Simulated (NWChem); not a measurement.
```json
[
 {"": "A", "SMILES": "[F][Ca][SH]", "formula": "CaHSF", "geometry optimised at": "PBE0/def2-SVP"},
 {"": "B", "SMILES": "[OH][Cu]<-[OH2]", "formula": "CuH3O2", "geometry optimised at": "B3LYP/6-31G* (spherical d)"},
 {"": "C", "SMILES": "[Cl][In]([SH])[SH]", "formula": "InH2S2Cl", "geometry optimised at": "PBE0/def2-SVP"},
 {"": "D", "SMILES": "[Ag]([SH])<-[OH2]", "formula": "AgH3SO", "geometry optimised at": "PBE-D3(BJ)/def2-SVP"}
]
```

Q: Rank by dipole moment, lowest first, as NWChem gives it at MPW1K/def2-SVP; def2 core potentials past Kr. Flexible species stand in one conformer each, which need not be the lowest.

A: C (3.16 D), A (4.44 D), B (6.84 D), D (7.76 D)
